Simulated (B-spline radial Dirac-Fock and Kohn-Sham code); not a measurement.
# Auger decay of the N2 hole in Cm

System: atomic curium, [Rn] 5f5 6d3 7s2 (not the ground configuration).

The computed values come from a B-spline atomic structure program: independent-particle radiative and Coulomb Auger rates from relativistic LDA hole-state orbitals, with Dirac-Fock energies. Kinetic energies are configuration averages from the vacuum level; the two-hole energies are estimated from single-hole states.

| transition | kinetic energy (eV) | width (meV) | share (%) |
| --- | --- | --- | --- |
| N2-N3O3 | 12.70 | 349 | 2.8 |
| N2-N4N6 | 40.80 | 646 | 5.2 |
| N2-N4N7 | 51.24 | 2090 | 16.9 |
| N2-N5N6 | 91.40 | 845 | 6.8 |
| N2-N5N7 | 108.0 | 236 | 1.9 |
| N2-N3O4 | 127.5 | 255 | 2.1 |
| N2-N3O5 | 139.3 | 370 | 3.0 |
| N2-N4O1 | 150.2 | 740 | 6.0 |
| N2-N5O1 | 203.9 | 115 | 0.9 |
| N2-N4O2 | 226.6 | 609 | 4.9 |
| N2-N5O2 | 279.8 | 497 | 4.0 |
| N2-N4O3 | 301.3 | 699 | 5.7 |
| N2-N4O4 | 417.2 | 377 | 3.1 |
| N2-N4O5 | 428.2 | 535 | 4.3 |
| N2-N6N7 | 486.3 | 207 | 1.7 |
| N2-N4P1 | 500.6 | 153 | 1.2 |
| N2-N4P3 | 541.1 | 115 | 0.9 |
| N2-N6O1 | 586.3 | 112 | 0.9 |
| N2-N6O2 | 662.6 | 417 | 3.4 |
| N2-N7O2 | 676.3 | 635 | 5.1 |
| N2-N6O4 | 853.0 | 130 | 1.1 |
| N2-N6O5 | 864.4 | 125 | 1.0 |
| N2-N7O4 | 866.7 | 286 | 2.3 |
| N2-O2O5 | 1040.5 | 110 | 0.9 |

Coster-Kronig rates are the weakest part of this model and often come out 1.5 to 2.5 times too large. Super-Coster-Kronig decay this fast strains the one-particle picture, and such widths tend to come out too large. The listed channels hold 86 % of the non-radiative rate. Summed by principal shells, of 12.4 eV in all: NNO 55.5 %, NNN 33.0 %, NNP 6.8 %, NOO 3.7 %, NOP 0.8 %, NNQ 0.3 %.
